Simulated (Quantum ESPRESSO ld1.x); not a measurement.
Cm3+, configuration [Rn] 5f6 6d1 (not the ground configuration). Calculated with ld1.x of Quantum ESPRESSO 7.5: scalar-relativistic Kohn-Sham, relativistic LDA (MacDonald-Vosko exchange, VWN5 correlation), spin-unpolarised, spherical densities, point nucleus.

Unscreened Slater integrals over Kohn-Sham orbitals (cm^-1).

| integral | value |
|---|---|
| F0(6d,6d) | 85267 |
| F2(6d,6d) | 46130 |
| F4(6d,6d) | 31068 |
| F0(6d,5f) | 103900 |
| F2(6d,5f) | 35186 |
| F4(6d,5f) | 18836 |
| G1(6d,5f) | 18769 |
| G3(6d,5f) | 14668 |
| G5(6d,5f) | 11230 |
| F0(6d,6p) | 97700 |
| F2(6d,6p) | 47645 |
| G1(6d,6p) | 52386 |
| G3(6d,6p) | 33077 |
| F0(6d,6s) | 102150 |
| G2(6d,6s) | 25905 |
| F0(5f,5f) | 172280 |
| F2(5f,5f) | 85952 |
| F4(5f,5f) | 56192 |
| F6(5f,5f) | 41273 |
| F0(5f,6p) | 137100 |
| F2(5f,6p) | 60948 |
| G2(5f,6p) | 39436 |
| G4(5f,6p) | 29352 |
| F0(5f,6s) | 157130 |
| G3(5f,6s) | 49271 |
| F0(6p,6p) | 121390 |
| F2(6p,6p) | 66576 |
| F0(6p,6s) | 132290 |
| G1(6p,6s) | 82141 |
| F0(6s,6s) | 148470 |

Derived for the open shells (J is the average intra-shell exchange parameter used in DFT+U). 5f: F4/F2 = 0.654, F6/F2 = 0.480, J = (286 F2 + 195 F4 + 250 F6)/6435 = 7126 cm^-1. 6d: Racah B = F2/49 - 5 F4/441 = 589.2 cm^-1, C = 35 F4/441 = 2466 cm^-1, C/B = 4.19, F4/F2 = 0.673, J = (F2 + F4)/14 = 5514 cm^-1.

Cost: the run behind this took 1.8 s (wall time) on one thread (processor not recorded).
